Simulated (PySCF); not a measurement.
# Electron correlation in I⁻ (iodine, charge -1)

[Xe], closed-shell 1S. Calculation: PySCF 2.14, in aug-cc-pVQZ-DK3; the spin-free X2C one-electron Hamiltonian (Gaussian nucleus). Frozen: [Kr] 4d10; 8 electrons correlated.

| level | correlation energy (mhartree) |
| --- | --- |
| CCSD | -179.91 |
| (T) | -8.15 |
| CCSD(T) | -188.06 |

Diagnostics: T1 = 0.0040, D1 = 0.0103, largest double amplitude 0.033.

Problem. Is a single reference adequate?

Solution. Yes, within this model without spin-orbit coupling: T1 lies below 0.03 and no double amplitude reaches 0.07.
